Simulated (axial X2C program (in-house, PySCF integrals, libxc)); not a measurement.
## Which functional? An output for FlCl

An SCF output computed with an in-house relativistic program for diatomic molecules for FlCl at 2.647 Å, two-component in a model world with the speed of light multiplied by 1.5, state Ω = 1/2, Fl dyall-v2z [12s13p11d6f], Cl dyall-v2z [6s6p1d] (cores contracted in-house), without its first line:

```
basis functions 177  fitting functions 1013  grid points 5081
iter        total energy     max residual
   1     -45489.581670419     1.68e-05
   2     -45489.581670422     1.95e-05
   3     -45489.581670425     1.80e-06
   4     -45489.581670425     1.85e-06
converged
one-electron -62585.21300278  Coulomb 17421.09885453  exact exchange -169.39861738  xc functional -516.58824476  nuclear repulsion 387.43688506  atomic mean-field constant -26.91754510
```

Which level of theory produced it?
A. PBE0
B. r2SCAN
C. PBE50
D. HF

A. The exact-exchange term against the functional term shows a share of 0.25 of exact exchange.

Timing: 4 timed runs behind this (inputs of 2 atoms) took 5.9 to 8.9 s of wall time each, on one thread of Intel Xeon at 2.3 GHz. The hosts were shared with other jobs, which can slow a run.
